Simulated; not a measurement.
PBE exchange is replaced step by step with exact exchange (0 % is PBE, 25 % PBE0; no dispersion term), basis def2-SVP. System: Ru(C5H4Me)(CO)2(COMe) (C10H10O3Ru). Charge 0, multiplicity 1. Geometry: PBE-D4/def2-SVP, each spin state at its own.

Geometry of the singlet:

| atom | x (Å) | y (Å) | z (Å) |
| --- | --- | --- | --- |
| Ru1 | -0.4465 | -0.0194 | 0.2499 |
| C2 | 1.0386 | -1.4761 | -0.8223 |
| C3 | 1.9995 | -2.4097 | -0.1492 |
| C4 | -0.2908 | -1.7709 | -1.2504 |
| C5 | -0.8321 | -0.6117 | -1.9288 |
| C6 | 0.1778 | 0.3976 | -1.9341 |
| C7 | 1.3114 | -0.1062 | -1.2207 |
| H8 | 2.6573 | -1.8740 | 0.5625 |
| H9 | 2.6535 | -2.9009 | -0.9011 |
| H10 | 1.4684 | -3.2061 | 0.4064 |
| H11 | -0.8086 | -2.7272 | -1.1028 |
| H12 | -1.8263 | -0.5292 | -2.3820 |
| H13 | 0.0709 | 1.4048 | -2.3525 |
| H14 | 2.2577 | 0.4248 | -1.0581 |
| C15 | 0.4913 | 0.1388 | 1.8390 |
| O16 | 1.1387 | 0.1629 | 2.8117 |
| C17 | -2.0101 | -0.4707 | 1.1565 |
| O18 | -2.9794 | -0.7861 | 1.7224 |
| C19 | -1.1824 | 1.9403 | 0.2951 |
| C20 | -0.8257 | 2.8617 | 1.4495 |
| O21 | -1.8818 | 2.3223 | -0.6230 |
| H22 | -1.3105 | 3.8494 | 1.3180 |
| H23 | -1.1457 | 2.4029 | 2.4068 |
| H24 | 0.2749 | 2.9828 | 1.5075 |

In the def2 sets Ru takes a core potential; there is no spin–orbit coupling.

| exact exchange (%) | HOMO (eV) | LUMO (eV) | gap (eV) | triplet − singlet (kJ/mol) |
| --- | --- | --- | --- | --- |
| 5 | -5.06 | -1.67 | 3.39 | 220.3 |
| 10 | -5.28 | -1.49 | 3.79 | 224.4 |
| 15 | -5.51 | -1.31 | 4.20 | 228.2 |
| 35 | -6.42 | -0.57 | 5.85 | 241.8 |

Q: Fit a straight line to the column «triplet − singlet (kJ/mol)» against the share of exact exchange and predict its value at 50 %.

A: With x = exact exchange (%) and y = triplet − singlet (kJ/mol): mean x = 16.25, mean y = 228.7; Σ(x − x̄)(y − ȳ) = 367.6, Σ(x − x̄)² = 518.8; slope b = 0.7086, intercept a = ȳ − b·x̄ = 217.2. The residuals of the fitted rows reach 0.4. At x = 50 the line gives 217.2 + (0.7086 × 50) = 252.6; the run gave 250.0, 2.6 less than the line.

Time and hardware: 10 timed runs behind this (inputs of 24 atoms) took 2.6 to 4.5 s of wall time each (median 3.4 s), on one NVIDIA H100 GPU, with 2 threads of AMD EPYC 7R13. Launch command: `dft run in.yaml --threads 2 --pin off --events-out ev --progress --plain --max-ram 22528MiB --backend cuda --devices 0, --max-vram 18GiB`. The hosts and some GPUs were shared with other jobs. The program was a development build.
